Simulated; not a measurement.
The numbers below are computed, except where a source is named.
All-electron atom: Re2+ in [Kr] 4d10 4f14 5s2 5p5 5d5 6p1 (not the ground configuration). Code: a radial shooting solver on a logarithmic mesh with Libxc functionals. Model: scalar-relativistic Kohn-Sham, r2SCAN, spin-polarised, spherical densities, finite nucleus; open shells are filled with parallel spins first (spin-orbit coupling, left out, can overturn this in heavy ions); meta-GGA in the generalised Kohn-Sham scheme; Fermi nuclear charge, rms radius 5.3698 fm.

X-ray form factor f0, the Fourier transform of the density (f0(0) = 73):

sin(theta)/lambda (1/angstrom),f0 (electrons)
0.05,72.127
0.1,69.809
0.15,66.664
0.2,63.193
0.25,59.667
0.3,56.221
0.4,49.855
0.5,44.351
0.6,39.639
0.8,31.987
1,26.132
1.25,20.965
1.5,17.695
2,13.997

The calculation behind this needed 0.26 s of wall time on one thread (processor not recorded).
